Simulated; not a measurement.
Consider the ligand exchange at a B–C bond: `C=C(Br)BC` + `BNC` → `BN(C)BC` + `C=CBr`.

Calculated with an electronic-structure code (gas phase, PBE0-D4/def2-TZVP geometries, no zero-point term in ΔE). CCSD(T)/CBS adds triple-zeta CCSD(T) − MP2 to the extrapolated MP2 energy (def2 sets, frozen cores). DFT in def2-TZVPP. B3LYP here is the variant with VWN-RPA as its local correlation; programs differ in this. For Br outer-core shells are correlated without core-valence functions, which leaves a few kJ/mol of doubt a bond. Scalar relativity is left out up to krypton. Each species was taken in one conformer, which may not be the lowest.

```csv
level,ΔE (kJ/mol),difference from CCSD(T)/CBS
PBE-D4,-51.3,8.5
r2SCAN-D4,-54.9,4.9
PBE0-D4,-55.2,4.6
B3LYP-D4,-56.5,3.3
ωB97M-V,-59.7,0.1
B2PLYP,-58.9,0.9
PBE,-51.2,8.6
HF/def2-TZVPP,-64.1,-4.3
SCS-MP2/def2-TZVPP,-62.4,-2.6
CCSD/def2-TZVPP,-62.6,-2.8
HF/def2-QZVPP,-64.9,-5.1
MP2/def2-QZVPP,-60.9,-1.1
SCS-MP2/def2-QZVPP,-61.9,-2.1
HF/CBS(def2),-65.0,-5.2
MP2/CBS(def2),-60.0,-0.2
CCSD/CBS(def2),-61.1,-1.3
CCSD(T)/CBS,-59.8,0
```

Largest T1 diagnostic among the species: 0.012.

From PBE to PBE0 (25 % exact exchange), in def2-TZVPP and without D4, ΔE moves by −4.1 kJ/mol.

CCSD(T)/CBS has its own doubt, a few kJ/mol and more with outer-core shells, so smaller differences from it don't rank the levels.

Wall times of runs on species here (6 to 14 atoms): PBE-D4/def2-TZVPP single point (4 runs), 0.9 to 3 s each; r2SCAN-D4/def2-TZVPP single point (4 runs), 1.5 to 5 s each; PBE0-D4/def2-TZVP relaxation (4 runs), 4.7 to 70 s each; CCSD(T)/def2-TZVPP single point (4 runs), 10 s to 3.3 min each. They ran on 4 threads of various AMD EPYC and Arm Neoverse processors. The hosts were shared, so the times are rough. The program was a development build.
